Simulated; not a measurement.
Reactions of `CC[O][Ti]([F])([F])[F]`.

Isolated molecules relaxed with PBE0-D4/def2-TZVP; ΔE leaves out vibrations. CBS: MP2 limit from def2 TZ/QZ plus the TZ coupled-cluster correction, frozen cores. This one scheme is used for every species. Functionals use def2-TZVPP. B3LYP here is the variant with VWN-RPA as its local correlation; programs differ in this. Elements past krypton have def2 core potentials. For I, In, Ti outer-core shells are correlated without core-valence functions, which leaves a few kJ/mol of doubt a bond. Scalar relativity is left out up to krypton. One conformer a species, not always the lowest.

```csv
reaction,PBE-D4 (kJ/mol),B3LYP-D4 (kJ/mol),CCSD/CBS(def2) (kJ/mol),CCSD(T)/CBS(def2) (kJ/mol)
`CC[O][Ti]([F])([F])[F]` + `C[SiH](F)F` → `[F][Ti]([F])([F])[F]` + `CCO[SiH](C)F`,20,25,30,32
`CC[O][Ti]([F])([F])[F]` + `BO` → `BOCC` + `[OH][Ti]([F])([F])[F]`,14,16,13,16
`CC[O][Ti]([F])([F])[F]` + NH₃ → `[NH2][Ti]([F])([F])[F]` + ethanol,78,81,76,79
`CC[O][Ti]([F])([F])[F]` + `[OH][InH][Cl]` → `C[CH2][In]([OH])[Cl]` + `[OH][Ti]([F])([F])[F]`,-32,-27,-39,-39
`CC[O][Ti]([F])([F])[F]` + `FB(F)I` → `[F][Ti]([F])([F])[I]` + `CCOB(F)F`,-68,-73,-69,-71
`CC[O][Ti]([F])([F])[F]` + H₂S → `[F][Ti]([F])([F])[SH]` + ethanol,54,65,68,64
```

Largest T1 diagnostic: 0.025, for `[F][Ti]([F])([F])[SH]`.

Wall times of runs on species here: PBE0-D4/def2-TZVP vibrational analysis (16 runs), 2.9 s to 4.2 min each. They ran on 2 to 4 threads of various AMD EPYC, Arm Neoverse and Intel Xeon processors (where recorded), plus one NVIDIA H100 GPU for one of the runs. Some shared hosts and GPUs; development build.
